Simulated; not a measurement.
Calculated with an electronic-structure code (gas phase, PBE0-D4/def2-TZVP geometries, no zero-point term in ΔE). CCSD(T)/CBS is the MP2 limit (def2-TZVPP, def2-QZVPP) plus CCSD(T) − MP2 in def2-TZVPP, frozen cores. This one scheme is used for every species. DFT in def2-TZVPP. Each species was taken in one conformer, which may not be the lowest.

Consider the substitution at a C–C bond: `CBCC(O)=S` + NH₃ → `NC(O)=S` + `CBC`.

| species | PBE0 energy (Eh) |
| --- | --- |
| `CBCC(O)=S` | -616.48463 |
| NH₃ | -56.51575 |
| `NC(O)=S` | -567.85679 |
| `CBC` | -105.16842 |

Task: Work out ΔE.

Result: ΔE = (-567.85679) + (-105.16842) − (-616.48463) − (-56.51575) = -0.02483 Eh = -65.2 kJ/mol. CCSD(T)/CBS gives -48.4 kJ/mol.

Largest T1 diagnostic among the species: 0.016.

From PBE to PBE0 (25 % exact exchange), in def2-TZVPP and without D4, ΔE moves by −4.2 kJ/mol. In def2-TZVPP, CCSD(T) changes the Hartree–Fock value by +30.2 kJ/mol (the triples alone add +4.5 kJ/mol) and MP2 changes it by +29.4 kJ/mol. The D4 term adds +5.7 kJ/mol with B3LYP and +3.5 kJ/mol with PBE0; it sums over pairs of atoms, weighted by their polarisabilities, and B3LYP, whose exchange is more repulsive, gets the larger term.

B3LYP here is the variant with VWN-RPA as its local correlation; programs differ in this.

Wall times of runs on species here (4 to 13 atoms): PBE0-D4/def2-TZVPP single point (4 runs), 0.46 to 4.3 s each on 2 to 4 threads; PBE0-D4/def2-TZVP vibrational analysis (3 runs), 7.5 to 88 s each on 2 threads. They ran on AMD EPYC 7R13 or Arm Neoverse V1 (where recorded). Some hosts were shared with other jobs. The program was a development build.
